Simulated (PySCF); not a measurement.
Magnetic shielding above rings: a mixed set.

Probes without a nucleus sit at each ring's centroid and 1 Å off its mean plane on both sides; NICS is minus the shielding there, NICSzz its component along the normal. Level: GIAO PBE0/pcSseg-1 (PySCF, non-relativistic, gas phase) on the GFN2-xTB geometries, one conformer each. Atom numbers follow the mapped SMILES.

Question: Order these rings by mean NICS(1)zz, lowest (most negative) first (ppm).
A. ring C4–N5–C6 in `[CH2:1]=[C:2]([CH3:3])[C@@H:4]1[NH:5][C@H:6]1[CH3:7]`
B. ring C2–C3–N4–N5–C7 in `[CH3:1][c:2]1[cH:3][n:4][n:5]([CH3:6])[c:7]1[Cl:8]`
C. ring Si3–C4–C5–C6–C7 in `[CH:1]#[C:2][Si@@H:3]1[CH2:4][CH2:5][CH2:6][C@@H:7]1[F:8]`
D. ring C3–C4–C5–C6–C7–C9 in `[CH2:1]=[N:2][c:3]1[cH:4][cH:5][cH:6][c:7]([SH:8])[cH:9]1`
E. ring C3–C4–P5–C6–C9–P10 in `[CH3:1][S:2][c:3]1[cH:4][p:5][c:6]([CH:7]=[O:8])[cH:9][p:10]1`
F. ring Si3–C5–C6–C8 in `[CH:1]#[C:2][Si@:3]1([CH3:4])[CH2:5][C@H:6]([F:7])[CH2:8]1`

Answer: B (-27.6), D (-24.9), A (-22.1), E (-20.6), C (-2.5), F (3.7).

| SMILES | ring | NICS(0) | NICS(1) | NICS(1)zz | HOMA | rms pucker (Å) | ring atoms with four or more neighbours |
| --- | --- | --- | --- | --- | --- | --- | --- |
| Cc1cnn(C)c1Cl | 5-membered ring with 2 N; formal bonds all aromatic | -13.1 | -11.3 | -27.6 | 0.96 | 0.00 | 0 |
| C=Nc1cccc(S)c1 | 6-membered carbocycle; formal bonds all aromatic | -8.3 | -10.1 | -24.9 | 0.99 | 0.01 | 0 |
| C=C(C)[C@@H]1N[C@H]1C | 3-membered ring with N; formal bonds all single | -46.1 | -7.2 | -22.1 | – | 0.00 | 2 |
| CSc1cpc(C=O)cp1 | 6-membered ring with 2 P; formal bonds all aromatic | -5.1 | -8.9 | -20.6 | 0.81 | 0.00 | 0 |
| C#C[Si@@H]1CCC[C@@H]1F | 5-membered ring with Si; formal bonds all single | -3.8 | -3.8 | -2.5 | – | 0.19 | 5 |
| C#C[Si@]1(C)C[C@H](F)C1 | 4-membered ring with Si; formal bonds all single | -0.3 | -1.6 | 3.7 | – | 0.07 | 4 |

NICS(0) gives another order. The isotropic NICS(1) gives another order. HOMA uses Krygowski's 1993 parameters; it is left out where a ring has a four-coordinate atom, a triple bond, no multiple bond or a kind of bond without parameters. NICS(1) and NICS(1)zz are means over the two faces.

Cost: 6 timed runs behind this (PBE0/pcSseg-1 NMR shielding; inputs of 15 to 18 atoms) took 28 to 91 s of wall time each (median 60 s), on one thread of Arm Neoverse V1 or Intel Xeon at 2.5 GHz (where recorded). Some hosts were shared with other jobs, which can slow a run.
